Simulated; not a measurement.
CaF₂ (SMILES [F][Ca][F]), singlet, geometry from GFN2-xTB (such geometries of metal compounds can be far from the true shape).

The program was given this input:
Input:
```yaml
crystal:
  periodic: [false, false, false]
  atoms:
    - {symbol: Ca, position_ang: [0.48463727, -0.07969732, -0.18176975]}
    - {symbol: F, position_ang: [-0.72534756, 1.23563849, -0.79918929]}
    - {symbol: F, position_ang: [-0.35162414, -1.05853334, 1.20312207]}
basis:
  gaussian:
    orbitals: pcseg-1.json
hamiltonian:
  xc: blyp
```
The basis file holds pcseg-1 in the JSON format of the Basis Set Exchange.

Question: Estimate the number of basis functions that BLYP/pcseg-1 returns for this input.

Answer: 52

Question: Estimate the total energy that BLYP/pcseg-1 returns for this input.

Answer: -877.3097 Eh
